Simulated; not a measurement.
Species: F2+. Configuration: [He] 2p3 3d2 (not the ground configuration).

All-electron calculation, non-relativistic Kohn-Sham, PBE, spin-unpolarised, spherical densities, point nucleus. Program: a radial shooting solver on a logarithmic mesh with Libxc functionals.

Energy parts (eV):
part                     energy
total                 -2515.371
kinetic                2511.199
electron-nucleus      -5640.156
Hartree                 830.796
exchange-correlation   -217.209

Orbitals (lengths in bohr, moments of r in powers of bohr; r(90%) holds 90 % of the orbital's charge):
orbital	occ.	eigenvalue (eV)	<1/r>	r(90%)	<r^4>
1s	2	-748.4584	8.635	0.315	0.004531
2p	3	-73.8204	1.622	1.31	1.256
3d	2	-13.4910	0.4469	4.21	129.6

The highest occupied level is 3d at -13.491 eV. Virial ratio -V/T = 2.00166. The density falls to 0.001 e/bohr^3 at r = 4.24 bohr.

The run behind this took 0.06 s of wall time on one thread (processor not recorded).
